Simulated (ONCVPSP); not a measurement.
americium (Am): what ONCVPSP 4.0.1 does with a changed input

Command:

```bash
oncvpsp.x < Am.dat > Am.out
```

Input:

```
# ATOM AND REFERENCE CONFIGURATION
# atsym  z   nc   nv     iexc    psfile
  Am 95.00   13    4  -118130      upf
#
#   n    l    f
    1    0    2.00
    2    0    2.00
    2    1    6.00
    3    0    2.00
    3    1    6.00
    3    2   10.00
    4    0    2.00
    4    1    6.00
    4    2   10.00
    4    3   14.00
    5    0    2.00
    5    1    6.00
    5    2   10.00
    5    3    7.00
    6    0    2.00
    6    1    6.00
    7    0    1.75
#
# PSEUDOPOTENTIAL AND OPTIMIZATION
# lmax
    3
#
#   l,   rc,      ep,       ncon, nbas, qcut
    0    2.65    0.00    4    8    5.10
    1    2.75    0.00    4    8    4.20
    2    2.75    0.02    4    3    3.90
    3    1.20    0.00    4    7    8.90
#
# LOCAL POTENTIAL
# lloc, lpopt,  rc(5),   dvloc0
    4    5    1.10    3.00
#
# VANDERBILT-KLEINMAN-BYLANDER PROJECTORs
# l, nproj, debl
    0    2    1.00
    1    2    2.30
    2    2    3.60
    3    2    1.50
#
# MODEL CORE CHARGE
# icmod, fcfact, rcfact
    1    0.15    0.00
#
# LOG DERIVATIVE ANALYSIS
# epsh1, epsh2, depsh
   -3.00    5.00    0.02
#
# OUTPUT GRID
# rlmax, drl
    6.00    0.01
#
# TEST CONFIGURATIONS
# ncnf
    4
# nvcnf
#   n    l    f
    4
    5    3    7.00
    6    0    2.00
    6    1    6.00
    7    0    2.00
#
    4
    5    3    7.00
    6    0    2.00
    6    1    6.00
    7    0    1.00
#
    4
    5    3    7.00
    6    0    2.00
    6    1    6.00
    7    0    0.00
#
    4
    5    3    7.00
    6    0    2.00
    6    1    6.00
    7    0    1.50
#
```

This is an input that runs to its end, with one change: nbas of l = 2 set to 3. The unchanged file is no sound one. Note: ghosts flagged at negative energy: s at -167.5 eV, p at -6.2 eV; GHOST(+) flagged for d at 121.7 eV. A true bound ghost makes a file unfit for plane-wave use.

**Question.** How does the run end?

**Answer.** The program refuses the input: "test_data: must have ncon+3 <= nbas <= ncon+5, l= 2".

```
ONCVPSP  (Optimized Norm-Conservinng Vanderbilt PSeudopotential)
scalar-relativistic version 4.0.1

test_data: must have ncon+3 <= nbas <= ncon+5, l=   2
 for nproj=2
ERROR: test_data found   1 ERROR; stopping
```
